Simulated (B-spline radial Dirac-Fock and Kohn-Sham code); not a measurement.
## The Cd-like isoelectronic sequence (48 electrons), Z = 94 to 103

Model: ΔSCF Dirac-Fock with Breit, self-energy and vacuum polarisation, finite nucleus, configuration average. Program: an atomic code on a B-spline grid. Binding energies in eV, tabulated ground configurations ([Kr] 4d10 4f2 throughout). Electron correlation is not included.

| ion | 1s | 2p3/2 | 3p3/2 | 4p1/2 | outermost level | NIST ionisation energy |
| --- | --- | --- | --- | --- | --- | --- |
| Pu⁴⁶⁺ | 123899.2 | 20170.9 | 6639.9 | 3265.0 | 2308.5 (4f) | 2310 ± 110 |
| Am⁴⁷⁺ | 127164.9 | 20701.1 | 6848.8 | 3390.4 | 2400.6 (4f) | 2410 ± 120 |
| Cm⁴⁸⁺ | ? | ? | ? | ? | ? | ? |
| Bk⁴⁹⁺ | 133903.7 | 21783.6 | 7276.8 | 3650.0 | 2589.9 (4f) | 2580 ± 120 |
| Cf⁵⁰⁺ | 137371.3 | 22335.9 | 7496.0 | 3784.3 | 2687.1 (4f) | 2670 ± 140 |
| Es⁵¹⁺ | 140911.8 | 22895.6 | 7718.6 | 3921.8 | 2786.0 (4f) | 2760 ± 140 |
| Fm⁵²⁺ | 144522.7 | 23462.7 | 7944.7 | 4062.4 | 2886.7 (4f) | 2850 ± 150 |
| Md⁵³⁺ | 148211.3 | 24037.2 | 8174.3 | 4206.2 | 2989.0 (4f) | 2950 ± 150 |
| No⁵⁴⁺ | 151977.3 | 24619.1 | 8407.3 | 4353.4 | 3093.0 (4f) | 3050 ± 150 |
| Lr⁵⁵⁺ | 155817.4 | 25208.4 | 8643.9 | 4503.9 | 3198.8 (4f) | 3150 ± 160 |

Task: Fill in the row of Cm⁴⁸⁺.

Result: 1s 130503.2, 2p3/2 21238.7, 3p3/2 7061.1, 4p1/2 3518.7, outermost 2494.4 (4f), NIST 2490 ± 120 eV.

NIST's values are for the lowest levels; a dash marks a value that is missing or belongs to another shell. Their kind here: theoretical. Where a p, d or f shell is open in either ion the computed value averages over both j values and all terms, while the table refers to the lowest levels; that difference holds spin-orbit splitting (largest in heavy or highly charged ions), term energies where several electrons share open shells, and correlation, and it can reach 10 % or more.
